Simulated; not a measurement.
Basis sets compared for InCl2Me (CH₃Cl₂In). Charge 0, multiplicity 1. Geometry r2SCAN-D4/def2-SVP. The program on 4 threads of Arm Neoverse V2 on a shared host; times are rough, and most runs start from earlier orbitals.

```xyz
7

In   -0.278   -0.935   -0.204
Cl   -1.982   -2.090    0.935
Cl    0.668   -2.263   -1.899
C     0.329    1.071    0.241
H    -0.341    1.755   -0.300
H     1.364    1.220   -0.093
H     0.239    1.243    1.322
```

In the def2 sets In takes a core potential; there is no spin–orbit coupling.

Binding counts from free atoms (In doublet, Cl doublet, C triplet, H doublet) in the same basis, without a counterpoise term.

| level | functions | energy (Eh) | HOMO (eV) | LUMO (eV) | binding per atom (eV) | wall time |
| --- | --- | --- | --- | --- | --- | --- |
| PBE-D4/def2-SVP | 91 | -1149.7946 | -7.05 | -2.47 | 3.27 | 0.6 s |
| PBE0-D4/def2-SVP | 91 | -1149.8812 | -8.40 | -1.62 | 3.24 | 0.95 s |

Task: Estimate the rows for PBE-D4/def2-TZVP (with forces), PBE0-D4/def2-TZVP.

Result: 
| level | functions | energy (Eh) | HOMO (eV) | LUMO (eV) | binding per atom (eV) | wall time |
| --- | --- | --- | --- | --- | --- | --- |
| PBE-D4/def2-TZVP (with forces) | 173 | -1150.1710 | -7.24 | -2.69 | 3.27 | 1.5 s |
| PBE0-D4/def2-TZVP | 173 | -1150.2512 | -8.53 | -1.82 | 3.24 | 1.8 s |
